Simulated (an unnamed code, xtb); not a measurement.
One start relaxed at several levels (xtb for GFN2-xTB, else the unnamed code in def2-TZVP; the unnamed code runs restricted): H6Si6 (intended: SMILES [SiH]1=[SiH][SiH]=[SiH][SiH]=[SiH]1), flat start with 0.03 A of noise.

```xyz
12

Si    -0.1153     1.5939    -1.4696
Si     1.7445     0.4976    -1.2540
Si     1.8594    -1.1261     0.2092
Si     0.1197    -1.6341     1.5009
Si    -1.7180    -0.5013     1.2564
Si    -1.8783     1.1581    -0.2215
H     -0.1384     2.6925    -2.4841
H      2.9133     0.8037    -2.0404
H      3.1302    -1.9241     0.3608
H      0.1357    -2.6669     2.4733
H     -2.9224    -0.7948     2.0487
H     -3.1305     1.9011    -0.3796
```
Charge 0, spin multiplicity 1.

Bonds are judged by distance (1.2 times the sum of covalent radii, 1.32 for bridging hydrogen, 1.5 where pieces are held stiffly; atoms across a flat four-ring of two O, N, S or halogen bridges, and doubly bridged s-block atoms, are not joined).

| level | first stationary point | lowering from it (kcal/mol) | final structure | point group | Si–Si bonds (Å) | Si–H bonds (Å) | lowest mode (cm⁻¹) | rough cost (core-s, shared machine) |
|---|---|---|---|---|---|---|---|---|
| GFN2-xTB | minimum | 0.0 | same bonds | D3d | 2.252 | 1.480 | 82 | - |
| PBE0-D3(BJ) | minimum | 0.0 | same bonds | D3d | 2.213 | 1.486 | 94 | 1000 |
